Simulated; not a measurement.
C48H46, a nanocrystal cut from hexagonal diamond: single points at one geometry.

```yaml
crystal:
  periodic: [false, false, false]
  atoms:
    - {symbol: C, position_ang: [-1.900770, -2.528878, -1.855061]}
    - {symbol: C, position_ang: [-3.129289, -1.804161, -2.417630]}
    - {symbol: C, position_ang: [-1.906144, -2.531754, -0.287212]}
    - {symbol: C, position_ang: [-3.144783, -1.812270, 0.288365]}
    - {symbol: C, position_ang: [-1.899116, -2.523110, 2.396692]}
    - {symbol: C, position_ang: [-3.145638, -1.812274, 1.857135]}
    - {symbol: C, position_ang: [-3.140559, -0.377598, -1.855719]}
    - {symbol: C, position_ang: [-3.146154, -0.380095, -0.287868]}
    - {symbol: C, position_ang: [-3.135869, -0.377103, 2.396034]}
    - {symbol: C, position_ang: [0.634876, -2.528046, -1.849743]}
    - {symbol: C, position_ang: [-0.630784, -1.820809, -2.344766]}
    - {symbol: C, position_ang: [0.634447, -2.531331, -0.285758]}
    - {symbol: C, position_ang: [-0.635680, -1.837473, 0.262323]}
    - {symbol: C, position_ang: [0.625323, -2.515796, 2.402343]}
    - {symbol: C, position_ang: [-0.637269, -1.836912, 1.853618]}
    - {symbol: C, position_ang: [-0.629235, -0.363191, -1.840065]}
    - {symbol: C, position_ang: [-1.891067, 0.366027, -2.345433]}
    - {symbol: C, position_ang: [-0.634399, -0.365686, -0.255900]}
    - {symbol: C, position_ang: [-1.908626, 0.371332, 0.261650]}
    - {symbol: C, position_ang: [-0.635642, -0.365615, 2.325244]}
    - {symbol: C, position_ang: [-1.909357, 0.370413, 1.852945]}
    - {symbol: C, position_ang: [-1.868576, 1.815932, -1.851066]}
    - {symbol: C, position_ang: [-1.872042, 1.817918, -0.287081]}
    - {symbol: C, position_ang: [-1.863885, 1.803476, 2.401022]}
    - {symbol: C, position_ang: [1.863876, -1.803473, -2.401027]}
    - {symbol: C, position_ang: [1.872046, -1.817918, 0.287086]}
    - {symbol: C, position_ang: [1.868572, -1.815938, 1.851073]}
    - {symbol: C, position_ang: [1.909356, -0.370412, -1.852945]}
    - {symbol: C, position_ang: [0.635641, 0.365616, -2.325244]}
    - {symbol: C, position_ang: [1.908626, -0.371335, -0.261650]}
    - {symbol: C, position_ang: [0.634400, 0.365685, 0.255900]}
    - {symbol: C, position_ang: [1.891066, -0.366029, 2.345434]}
    - {symbol: C, position_ang: [0.629236, 0.363192, 1.840063]}
    - {symbol: C, position_ang: [0.637266, 1.836913, -1.853614]}
    - {symbol: C, position_ang: [-0.625331, 2.515793, -2.402335]}
    - {symbol: C, position_ang: [0.635685, 1.837473, -0.262319]}
    - {symbol: C, position_ang: [-0.634440, 2.531328, 0.285764]}
    - {symbol: C, position_ang: [0.630789, 1.820808, 2.344770]}
    - {symbol: C, position_ang: [-0.634875, 2.528045, 1.849751]}
    - {symbol: C, position_ang: [3.135867, 0.377104, -2.396039]}
    - {symbol: C, position_ang: [3.146157, 0.380086, 0.287864]}
    - {symbol: C, position_ang: [3.140561, 0.377591, 1.855713]}
    - {symbol: C, position_ang: [3.145633, 1.812277, -1.857138]}
    - {symbol: C, position_ang: [1.899109, 2.523116, -2.396692]}
    - {symbol: C, position_ang: [3.144788, 1.812265, -0.288368]}
    - {symbol: C, position_ang: [1.906151, 2.531751, 0.287215]}
    - {symbol: C, position_ang: [3.129292, 1.804153, 2.417626]}
    - {symbol: C, position_ang: [1.900773, 2.528874, 1.855064]}
    - {symbol: H, position_ang: [-1.883170, -3.576776, -2.222325]}
    - {symbol: H, position_ang: [-4.065194, -2.343444, -2.168041]}
    - {symbol: H, position_ang: [-3.073347, -1.772265, -3.526818]}
    - {symbol: H, position_ang: [-1.900201, -3.585586, 0.055826]}
    - {symbol: H, position_ang: [-4.057449, -2.338350, -0.054249]}
    - {symbol: H, position_ang: [-1.898442, -3.600640, 2.133309]}
    - {symbol: H, position_ang: [-1.888344, -2.477590, 3.507476]}
    - {symbol: H, position_ang: [-4.054587, -2.335995, 2.218461]}
    - {symbol: H, position_ang: [-4.038325, 0.162832, -2.223465]}
    - {symbol: H, position_ang: [-4.055087, 0.153542, 0.054683]}
    - {symbol: H, position_ang: [-4.067772, 0.163602, 2.132142]}
    - {symbol: H, position_ang: [-3.091393, -0.390098, 3.506835]}
    - {symbol: H, position_ang: [0.622139, -3.575136, -2.219661]}
    - {symbol: H, position_ang: [-0.628226, -1.805458, -3.458268]}
    - {symbol: H, position_ang: [0.629232, -3.584622, 0.059699]}
    - {symbol: H, position_ang: [0.624768, -3.597300, 2.155089]}
    - {symbol: H, position_ang: [0.617325, -2.452717, 3.512231]}
    - {symbol: H, position_ang: [-1.876212, 0.360030, -3.458930]}
    - {symbol: H, position_ang: [-0.629711, -0.361861, 3.440717]}
    - {symbol: H, position_ang: [-2.780849, 2.329712, -2.221452]}
    - {symbol: H, position_ang: [-2.786096, 2.341641, 0.057896]}
    - {symbol: H, position_ang: [-2.799848, 2.345116, 2.153264]}
    - {symbol: H, position_ang: [-1.813613, 1.765438, 3.510943]}
    - {symbol: H, position_ang: [1.813579, -1.765437, -3.510946]}
    - {symbol: H, position_ang: [2.799855, -2.345096, -2.153285]}
    - {symbol: H, position_ang: [2.786108, -2.341634, -0.057879]}
    - {symbol: H, position_ang: [2.780841, -2.329730, 2.221449]}
    - {symbol: H, position_ang: [0.629721, 0.361867, -3.440717]}
    - {symbol: H, position_ang: [1.876213, -0.360001, 3.458932]}
    - {symbol: H, position_ang: [-0.617334, 2.452717, -3.512224]}
    - {symbol: H, position_ang: [-0.624775, 3.597296, -2.155076]}
    - {symbol: H, position_ang: [-0.629225, 3.584621, -0.059689]}
    - {symbol: H, position_ang: [0.628255, 1.805444, 3.458273]}
    - {symbol: H, position_ang: [-0.622150, 3.575138, 2.219659]}
    - {symbol: H, position_ang: [3.091381, 0.390095, -3.506842]}
    - {symbol: H, position_ang: [4.067779, -0.163590, -2.132149]}
    - {symbol: H, position_ang: [4.055087, -0.153555, -0.054694]}
    - {symbol: H, position_ang: [4.038325, -0.162836, 2.223468]}
    - {symbol: H, position_ang: [4.054579, 2.336001, -2.218463]}
    - {symbol: H, position_ang: [1.888336, 2.477598, -3.507476]}
    - {symbol: H, position_ang: [1.898439, 3.600647, -2.133307]}
    - {symbol: H, position_ang: [4.057457, 2.338343, 0.054241]}
    - {symbol: H, position_ang: [1.900218, 3.585582, -0.055822]}
    - {symbol: H, position_ang: [3.073363, 1.772249, 3.526813]}
    - {symbol: H, position_ang: [4.065195, 2.343438, 2.168034]}
    - {symbol: H, position_ang: [1.883179, 3.576774, 2.222330]}
basis:
  gaussian: {orbitals: def2-TZVP, fitting: {mean_field: def2-universal-jkfit}, initial_orbitals: start.molden}
hamiltonian: {xc: lda}
scf: {omitted_lower_state_checks: [starts]}
output: {orbitals: {seedname: orbitals}}
```

The file start.molden holds the orbitals of an earlier run on this structure, at another level or in another basis.

```sh
$ dft run in.yaml --threads 11 --pin off --events-out ev --progress --plain --max-ram 174080MiB --backend cuda --devices 0, --max-vram 75GiB
```

Output, abridged:

```
Functional definition: SPW92
4428 factors; integrals over basis functions are off by at most 2.8e-1 eV
mean field evaluation 1: about -50084.1230 eV, gradient 1.1e2 eV
mean field evaluation 2: about -50088.4240 eV, gradient 4.8e0 eV
mean field evaluation 4: about -50088.6506 eV, gradient 1.5e0 eV
mean field evaluation 8: about -50088.6547 eV, gradient 8.1e-5 eV
mean field -50088.65471637 eV, -1840.7241095170 hartree, gradient 8.1e-5 eV, S^2 0.000000; 0 other end points of the search recorded, 0 dependent functions left out
reference -50088.65481462 eV, -1840.7241131276 hartree; 167, 167 occupied and 1597, 1597 virtual orbitals, 4428 factors
Total energy: -50088.65481462 eV, -1840.7241131276 hartree
Checks for a lower state left out: starts
```

It took 15 s on 11 threads of AMD EPYC 7R13 on a shared host and a whole NVIDIA H100 80GB HBM3, peak host memory 1.8 GiB.

As the first input, with `hamiltonian: {xc: pbe0, dispersion: d4}` (abridged; 18 s):

```
Functional definition: PBE0
mean field -50488.80606986 eV, -1855.4294005253 hartree, gradient 2.7e-5 eV, S^2 0.000000
Total energy: -50494.35181074 eV, -1855.6332027438 hartree
Checks for a lower state left out: starts
```

As the first input, with `gaussian: {orbitals: def2-SVP, initial_orbitals: start.molden}`, `correlation: {method: mp2}` and without the key `hamiltonian` (abridged; 18 s):

```
Functional definition: HF
mean field -50157.40910600 eV, -1843.2507867324 hartree, gradient 1.5e-6 eV, S^2 0.000000
48 core orbitals not correlated: weight in the atoms' cores, before any rotation towards them, 1.000 or more for the frozen orbitals, at most 0.000 for the correlated occupied ones
second order -180.59220248 eV of doubles, -0.00000000 eV of singles
Total energy: -50338.00130847 eV, -1849.8874277636 hartree
Checks for a lower state left out: starts
```

Geometry: PBE-D4/def2-SVP.

Correlated methods freeze 48 core orbitals. Single mean-field runs in def2-TZVP are fitted with def2-universal-jkfit.
